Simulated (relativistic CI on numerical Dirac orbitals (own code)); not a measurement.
# One change at a time: Lv LXXXVIII

Base calculation: Dirac-Coulomb-Breit CI, orbitals from a KLI potential per configuration, QED by a radiative potential, unscaled Slater integrals.

Configuration list (outside the closed core [Ar]): 3d¹⁰4s, 3d¹⁰4p, 3d¹⁰4d, 3d¹⁰4f, 3d¹⁰5s, 3d¹⁰5p, 3d⁹4s², 3d¹⁰5d, 3d¹⁰5f, 3d⁹4p², 3d⁸4s4p², 3d¹⁰5g, 3d⁹4s4p, 3d⁹4p4d, 3d¹⁰6s, 3d⁸4s4d², 3d⁹4p4f, 3d¹⁰6p, 3d⁸4s4f², 3d¹⁰6d, 3d⁹4d², 3d¹⁰6f, 3d⁹4s4d, 3d⁹4d4f, 3d¹⁰7s, 3d⁹4s4f, 3d⁹4f², 3d¹⁰8s, 3d⁸4s²4p, 3d⁸4s²4d, 3d⁹4s5s, 3d⁸4s²4f, 3d⁹4s5p, 3d⁸4s4p4d, 3d⁹4s5d, 3d⁸4s4p4f. Levels of other configurations are missing.

Variants: (1) configuration mixing switched off; (2) one mean potential for all configurations. Shifts of the energy above 3d¹⁰4s ²S1/2, in eV, for the lowest level and the first level of each name with at least 55 % of one term (blank where a level changes its place among those of its configuration and J or its character, or is not in the variant):

```tsv
Level	Base	Δ(1)	Δ(2)
3d¹⁰4s ²S1/2	0.00	0.00	0.00
3d¹⁰4p ²P°1/2	217.97	-2.06	-0.01
3d¹⁰4p ²P°3/2	1432.02	-2.64	-0.01
3d¹⁰4d ²D3/2	1733.34	-2.68	-0.41
3d¹⁰4d ²D5/2	1942.70	-2.88	-0.41
3d¹⁰4f ²F°5/2	2244.43	-3.07	-0.97
3d¹⁰4f ²F°7/2	2312.52	-3.16	-0.96
3d¹⁰5s ²S1/2	3655.09	-3.44	-1.03
3d¹⁰5p ²P°1/2	3760.60	-3.57	-0.95
3d⁹4s² ²D5/2	4122.19	+0.47	-2.13
3d¹⁰5p ²P°3/2	4339.51	-3.45	-1.01
3d¹⁰5d ²D3/2	4486.13	-3.41	-1.16
3d¹⁰5d ²D5/2	4590.09	-3.48	-1.16
3d⁹4s² ²D3/2	4679.41	+0.33	-1.73
3d¹⁰5f ²F°5/2	4726.20	-3.57	-1.42
3d¹⁰5f ²F°7/2	4763.47	-3.56	-1.42
3d¹⁰5g ²G7/2	4838.73	-3.38	-1.73
3d¹⁰5g ²G9/2	4856.44	-3.39	-1.72
3d⁹4s4p ⁴F°3/2	4868.93	-2.88	-1.92
3d¹⁰6s ²S1/2	5479.32	-3.37	-1.31
3d⁹4s4p ⁴F°9/2	5530.34	-2.94	-2.08
3d¹⁰6p ²P°1/2	5537.88	-3.40	-1.21
```

At this charge energies of transitions that change n are usually good to better than 1 %, and those within a shell (Δn = 0) to a few per cent.

Ionisation energy from the two ground configurations alone: base 9095.68 eV.

LS names give the leading component of a level, which can be under half, so a name can repeat, a term be missing and a line seem to break the LS rules.

Run times: 3 timed runs behind this took 6.1 to 7.5 s of wall time each, on one thread (processor not recorded).
